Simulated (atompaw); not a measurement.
## Cf PAW (atompaw): all-electron and pseudo phase curves

```json
{
 "Element": "Cf (Z = 98)",
 "Generator": "atompaw 4.2.0.5",
 "Type": "PAW",
 "Functional": "LDA (PW92)",
 "Relativity": "scalar-relativistic",
 "Frozen core": "[Xe] 4f14 5d10",
 "Valence charge": "20",
 "Reference configuration": "5f9.5 6s2 6p6 6d0.5 7s2 7p0",
 "Partial waves": "6s (bound): rc 1.75 bohr; 7s (bound): rc 1.85 bohr; 6p (bound): rc 1.75 bohr; 7p (bound, empty): rc 2.55 bohr; 6d (bound): rc 3.00 bohr; 6d channel at 1.6 Ry: rc 3.00 bohr; 5f (bound): rc 1.00 bohr; 5f channel at 0.15 Ry: rc 1.00 bohr",
 "Local potential": "bessel scheme, radius 2.95 bohr",
 "Core correction": "smooth core density matched at 2.90 bohr",
 "Augmentation charge": "besselshape compensation charge, radius 2.30 bohr; PAW radius 3.00 bohr; waves and projectors: custom rrkj vanderbiltortho"
}
```

The phase is arctan(r·u′/u) with u = r·R(r), unwrapped; energies in Ry, scanned from -6 to 5 Ry. A pole is an energy at which the radial function vanishes at the test radius. The pseudo phase is shifted by a multiple of π to meet the all-electron one at the reference energy, and phase errors are pseudo minus all-electron; the curves can meet again beyond the range given. Levels narrower than the energy grid can be missing from the lists of poles.

| channel | radius (bohr) | reference energy (Ry) | poles, all-electron | poles, pseudo | unbroken range about the reference energy with phases within 0.05 rad | phase error 1 Ry above the reference energy (rad) |
| --- | --- | --- | --- | --- | --- | --- |
| s | 3.01 | -0.34 | -4.28, 1.91 | -4.28, 1.91 | below 4.5 | +0.000 |
| p | 3.01 | -0.08 | -1.75, 3.76 | -1.75, 3.98 | the whole range | +0.011 |
| d | 3.01 | -0.11 | 0.79 | 0.79 | below 3.0 | -0.000 |
| f | 3.01 | -0.47 | -0.41, 3.74 | -0.41, 3.95 | below 4.9 | +0.000 |

Phases in the d channel:

```csv
E (Ry),all-electron,pseudo
-6.00,1.433,1.432
-5.52,1.426,1.426
-5.04,1.419,1.419
-4.56,1.411,1.411
-4.08,1.401,1.401
-3.60,1.389,1.389
-3.12,1.374,1.373
-2.64,1.354,1.354
-2.16,1.327,1.326
-1.68,1.285,1.284
-1.20,1.210,1.210
-0.72,1.028,1.027
-0.24,0.096,0.096
0.24,-1.286,-1.286
0.72,-1.549,-1.550
1.20,-1.663,-1.663
1.68,-1.754,-1.754
2.16,-1.872,-1.872
2.64,-2.109,-2.116
3.12,-2.898,-2.965
3.60,-4.051,-4.108
4.08,-4.403,-4.434
4.56,-4.535,-4.559
```

Cost: the atompaw run behind this took 16 s of wall time on one thread (processor not recorded).
